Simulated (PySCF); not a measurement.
Method: PBE-D3(BJ)/def2-TZVP // B3LYP-D3(BJ)/def2-TZVP in PySCF. Gas-phase values, no solvent. One relaxed conformer stands for a flexible species; it need not be the lowest. 

Reference species (SMILES): `CC1(C)C=C1` (neutral, multiplicity 1).

```json
{
 "LUMO": "-0.92 eV",
 "HOMO": "-6.07 eV"
}
```

Changed species: `C=C/C=C/C` (C–C–C–C torsion 180°).

Question: Give the shifts of the LUMO and HOMO.

Answer: the LUMO falls by 0.63 eV, to -1.55 eV; the HOMO rises by 0.57 eV, to -5.50 eV.
